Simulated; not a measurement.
Computed with an electronic-structure code on PBE0-D4/def2-TZVP structures; ΔE is electronic, products minus reactants. CCSD(T)/CBS is the MP2 limit (def2-TZVPP, def2-QZVPP) plus CCSD(T) − MP2 in def2-TZVPP, frozen cores. Each species was taken in one conformer, which may not be the lowest. Close contacts that the SMILES don't draw, and that count in the energies: S···B 2.08 Å in `B[SiH2]SC#N`.

Consider the redistribution: `BB1C=C1` + `C[SiH2]SC#N` → `CB1C=C1` + `B[SiH2]SC#N`.

| species | CCSD(T)/CBS(def2) energy (Eh) |
| --- | --- |
| `BB1C=C1` | -128.00789 |
| `C[SiH2]SC#N` | -820.67869 |
| `CB1C=C1` | -141.91139 |
| `B[SiH2]SC#N` | -806.76398 |

Q: Work out ΔE.

A: ΔE = (-141.91139) + (-806.76398) − (-128.00789) − (-820.67869) = 0.01121 Eh = +7.0 kcal/mol.

Largest T1 diagnostic among the species: 0.015.

From PBE to PBE0 (25 % exact exchange), in def2-TZVPP and without D4, ΔE moves by +1.8 kcal/mol. In def2-TZVPP, CCSD(T) changes the Hartree–Fock value by −11.8 kcal/mol (the triples alone add −1.9 kcal/mol) and MP2 changes it by −12.9 kcal/mol.

Wall times of runs on species here: PBE0-D4/def2-TZVP vibrational analysis (3 runs), 63 s to 3.3 min each. They ran on 2 threads of various Arm Neoverse and Intel Xeon processors. Shared hosts; development build.
